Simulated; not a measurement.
Start from `FCc1ccccc1` and change one atom or group to get `C#Cc1ccccc1`.

PBE0-D4/def2-TZVP geometries, multiplicity 1. Each molecule was computed in one conformer, which needn't be the lowest.

```json
{"property": "LUMO energy (PBE/def2-TZVPP) / eV", "`FCc1ccccc1`": "-1.29"}
{"property": "HOMO energy (PBE0/def2-TZVPP) / eV", "`FCc1ccccc1`": "-7.19"}
{"property": "size of the dipole moment (PBE/def2-TZVPP) / D", "`FCc1ccccc1`": "1.44"}
{"property": "LUMO energy (B3LYP/def2-TZVPP) / eV", "`FCc1ccccc1`": "-0.59"}
{"property": "HOMO–LUMO gap (PBE/def2-TZVPP) / eV", "`FCc1ccccc1`": "4.90"}
{"property": "LUMO energy (PBE0/def2-TZVPP) / eV", "`FCc1ccccc1`": "-0.39"}
```

Task: What does the change do to each property? (Best estimate.)

Result: the program gave:
```
                                      property  `C#Cc1ccccc1`  shift
             LUMO energy (PBE/def2-TZVPP) / eV          -1.88  -0.59
            HOMO energy (PBE0/def2-TZVPP) / eV          -6.89   0.30
size of the dipole moment (PBE/def2-TZVPP) / D           0.71  -0.73
           LUMO energy (B3LYP/def2-TZVPP) / eV          -1.20  -0.61
           HOMO–LUMO gap (PBE/def2-TZVPP) / eV           4.05  -0.85
            LUMO energy (PBE0/def2-TZVPP) / eV          -1.04  -0.65
```

With PBE0 the HOMO rises by 0.30 eV and the LUMO falls by 0.65 eV, so the gap narrows by about 0.95 eV. PBE moves the HOMO by 0.26 eV and ωB97M-V by 0.38 eV. Dipoles are sizes alone; their direction can turn.

B3LYP here is the variant with VWN-RPA as its local correlation; programs differ in this.

Positive LUMOs are unbound, so they and the gaps depend on the basis.

Wall-clock times of runs on species here (14 to 15 atoms): PBE0-D4/def2-TZVPP single point (2 runs), 11 to 12 s each on 2 to 4 threads, plus one NVIDIA H100 GPU for one of the runs; PBE0-D4/def2-TZVP vibrational analysis (2 runs), 3.1 to 10 min each on 2 to 4 threads, plus one NVIDIA H100 GPU for one of the runs. They ran on AMD EPYC 7R13 or Arm Neoverse V1. The hosts and some GPUs were shared, and the program was a development build.
